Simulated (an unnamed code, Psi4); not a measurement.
Here is a job for Psi4.
```
memory 2 GB

molecule mol {
0 1
C    -1.677322   -0.500748   -0.651255
N    -0.574228   -0.007921    0.141751
C    -0.868691    0.332808    1.512081
C     0.674245   -0.003861   -0.389050
C     1.784552    0.449669    0.534129
O     0.885858   -0.336514   -1.539616
H    -2.449444    0.265463   -0.749323
H    -1.291938   -0.752971   -1.637233
H    -2.112237   -1.392440   -0.193365
H    -0.345137    1.239396    1.814001
H    -0.593463   -0.475785    2.197699
H    -1.938810    0.510784    1.604961
H     2.729609    0.327208    0.012568
H     1.660522    1.499278    0.792834
H     1.796925   -0.140579    1.447102
}

set {
  basis sto-3g
  reference rhf
  freeze_core true
  mp2_type conv
  scf_type pk
  puream true
  d_convergence 1e-8
}

energy('ccsd(t)')
print_variables()
```

Q: Convert this to an input for the unnamed code.

A: This is not unique; one that fits is 
Unnamed-code input:
```yaml
crystal:
  periodic: [false, false, false]
  atoms:
    - {symbol: C, position_ang: [-1.67732196, -0.50074772, -0.65125544]}
    - {symbol: N, position_ang: [-0.57422778, -0.00792134, 0.14175086]}
    - {symbol: C, position_ang: [-0.86869143, 0.33280828, 1.51208061]}
    - {symbol: C, position_ang: [0.67424499, -0.00386145, -0.38905005]}
    - {symbol: C, position_ang: [1.78455202, 0.44966916, 0.53412904]}
    - {symbol: O, position_ang: [0.88585823, -0.33651426, -1.53961564]}
    - {symbol: H, position_ang: [-2.44944444, 0.26546260, -0.74932265]}
    - {symbol: H, position_ang: [-1.29193779, -0.75297076, -1.63723256]}
    - {symbol: H, position_ang: [-2.11223673, -1.39244003, -0.19336541]}
    - {symbol: H, position_ang: [-0.34513720, 1.23939610, 1.81400081]}
    - {symbol: H, position_ang: [-0.59346284, -0.47578459, 2.19769932]}
    - {symbol: H, position_ang: [-1.93881019, 0.51078421, 1.60496050]}
    - {symbol: H, position_ang: [2.72960926, 0.32720761, 0.01256754]}
    - {symbol: H, position_ang: [1.66052237, 1.49927813, 0.79283406]}
    - {symbol: H, position_ang: [1.79692460, -0.14057928, 1.44710246]}
basis:
  gaussian:
    orbitals: STO-3G
magnetization: {spin_polarized: false}
correlation: {method: ccsd_t, electrons: outside_noble_gas}
accuracy: high
```

Both were run: Psi4 gave -282.823642 Eh and the unnamed code -282.823642 Eh, 0.000 mEh apart.
